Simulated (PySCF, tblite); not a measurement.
Isomers of C5H8F2SSi, one GFN2-xTB conformer each. Single-point energies are computed at PBE0/pcSseg-1 (PySCF, gas phase, no added dispersion term), electronic only.

```csv
SMILES,GFN2-xTB relative energy (kJ/mol)
FC[C@@H]1C[Si@@H](F)CC1=S,0.0
FC(F)[C@H]1CC(=S)C[SiH2]1,148.5
```

Conformers: `[F:1][CH2:2][C@@H:3]1[CH2:4][Si@@H:5]([F:6])[CH2:7][C:8]1=[S:9]` with F1–C2–C3–C4 53°, C2–C3–C4–Si5 -84°, C3–C4–Si5–F6 -132°, C4–Si5–C7–C8 -1°, Si5–C7–C8–S9 -156°; `[F:1][CH:2]([F:3])[C@H:4]1[CH2:5][C:6](=[S:7])[CH2:8][SiH2:9]1` with F1–C2–C4–C5 -66°, C2–C4–C5–C6 156°, C4–C5–C6–S7 129°, C5–C6–C8–Si9 37°, C6–C8–Si9–C4 -14°.

Task: What does PBE0/pcSseg-1 give for the same structures?

Result: 
```csv
SMILES,PBE0/pcSseg-1 E (Eh),PBE0/pcSseg-1 (kJ/mol),GFN2-xTB (kJ/mol),point group
FC[C@@H]1C[Si@@H](F)CC1=S,-1082.01919,0.0,0.0,C1
FC(F)[C@H]1CC(=S)C[SiH2]1,-1081.96038,154.4,148.5,C1
```

Both levels put the same isomer lowest. As drawn, the lower has an Si–F bond, which the higher lacks; the higher has two fluorines on one carbon, which the lower lacks.

Task: Which frontier levels, dipoles and rotational constants go with these structures?

Result: 
```json
{"SMILES": "FC[C@@H]1C[Si@@H](F)CC1=S", "HOMO (eV, PBE0/pcSseg-1)": "-6.44", "LUMO (eV)": "-2.20", "dipole (D)": "2.66", "A, B, C (MHz)": "1489, 963.5, 712.5"}
{"SMILES": "FC(F)[C@H]1CC(=S)C[SiH2]1", "HOMO (eV, PBE0/pcSseg-1)": "-6.42", "LUMO (eV)": "-2.11", "dipole (D)": "0.91", "A, B, C (MHz)": "2361, 652.2, 583.9"}
```

Task: What happens when harmonic zero-point energies from GFN2-xTB frequencies are added?

Result: 
```json
{"SMILES": "FC[C@@H]1C[Si@@H](F)CC1=S", "ZPE (kJ/mol)": "315.0", "electronic (kJ/mol)": "0.0", "with ZPE (kJ/mol)": "0.0"}
{"SMILES": "FC(F)[C@H]1CC(=S)C[SiH2]1", "ZPE (kJ/mol)": "307.1", "electronic (kJ/mol)": "154.4", "with ZPE (kJ/mol)": "146.5"}
```

The zero-point energies span 7.9 kJ/mol. The order is unchanged.

Wall-clock times with 17 atoms in the input: PBE0/pcSseg-1 NMR shielding in PySCF (2 runs), 53 to 97 s each. They ran on one thread of Arm Neoverse N1 or Intel Xeon. The times give a sense of scale. The hosts were shared with other jobs.
